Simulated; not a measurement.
The gradient vanishes at this geometry of GeH5Si.

```xyz
7

Si    -0.9922     0.0001    -0.1476
Ge     1.2882     0.0003     0.5218
H     -1.8741    -0.0004     1.0486
H     -1.2903     1.2151    -0.9514
H     -1.2901    -1.2145    -0.9522
H      2.0791    -1.2570     0.1114
H      2.0795     1.2566     0.1091
```
Charge 0, spin multiplicity 2.

Question: Minimum or saddle, according to PBE0/def2-TZVP, unrestricted?

Answer: First-order saddle, 115i cm⁻¹. Harmonic wavenumbers (cm⁻¹): 115i, 343, 381, 427, 538, 577, 827, 891, 928, 944, 2114, 2137, 2216, 2229, 2230. The lowest imaginary mode moves mainly H6, H7, H4, H5, H3. Stepping along it and relaxing lowers the energy by 2.43 kJ/mol: the bonds are kept (that point against this one: another conformation, H–Ge–Si–H torsions 57/64/176° against 3/116/124°), and the point group is then Cs (minimum). At the final point <S²> = 0.75.
